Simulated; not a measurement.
The radon ion Rn4+, 82 electrons, occupied as [Xe] 4f14 5d8 6s2 6p4 (not the ground configuration). All-electron calculation, Dirac Kohn-Sham, PBEsol, spin-unpolarised, spherical densities, point nucleus; open shells fill j = l - 1/2 first. Program: a radial shooting solver on a logarithmic mesh with Libxc functionals. Some entries of the table are withheld. Estimate them.

| orbital | occ. | eigenvalue (hartree) | <r> (bohr) | r(max) (bohr) |
|---|---|---|---|---|
| 1s1/2 | 2 | -3619.135 | 0.01503 | 0.009116 |
| 2s1/2 | 2 | (1) | 0.06250 | 0.05363 |
| 2p1/2 | 2 | -635.1275 | 0.05103 | 0.03890 |
| 2p3/2 | 4 | -534.0583 | 0.06046 | 0.04708 |
| 3s1/2 | 2 | -163.4938 | 0.1625 | 0.1510 |
| 3p1/2 | 2 | -152.1686 | 0.1533 | 0.1404 |
| 3p3/2 | 4 | -129.3077 | 0.1704 | 0.1568 |
| 3d3/2 | 4 | -110.9804 | 0.1475 | 0.1212 |
| 3d5/2 | 6 | -106.1946 | 0.1526 | 0.1257 |
| 4s1/2 | 2 | -40.58300 | 0.3564 | 0.3379 |
| 4p1/2 | 2 | -35.59885 | 0.3563 | (2) |
| 4p3/2 | 4 | -29.84600 | 0.3915 | (3) |
| 4d3/2 | 4 | -21.79684 | 0.3923 | 0.3569 |
| 4d5/2 | 6 | -20.72499 | 0.4033 | 0.3666 |
| 4f5/2 | 6 | (4) | 0.4037 | 0.3183 |
| 4f7/2 | 8 | (5) | 0.4095 | 0.3227 |
| 5s1/2 | 2 | (6) | 0.7647 | 0.7188 |
| 5p1/2 | 2 | -7.63097 | 0.8042 | 0.7462 |
| 5p3/2 | 4 | -6.39542 | 0.8842 | 0.8184 |
| 5d3/2 | 4 | -3.75270 | 1.022 | 0.9083 |
| 5d5/2 | 4 | -3.57643 | 1.052 | 0.9333 |
| 6s1/2 | 2 | -2.45454 | (7) | 1.564 |
| 6p1/2 | 2 | -1.93676 | 1.871 | 1.716 |
| 6p3/2 | 2 | -1.71549 | 2.050 | 1.886 |

Answer. 
(1) 2s1/2 eigenvalue (hartree): -660.1660
(2) 4p1/2 r(max) (bohr): 0.3347
(3) 4p3/2 r(max) (bohr): 0.3675
(4) 4f5/2 eigenvalue (hartree): -10.21222
(5) 4f7/2 eigenvalue (hartree): -9.95275
(6) 5s1/2 eigenvalue (hartree): -9.45133
(7) 6s1/2 <r> (bohr): 1.686

Time and hardware: the run behind this needed 0.17 s of wall time on one thread (processor not recorded).
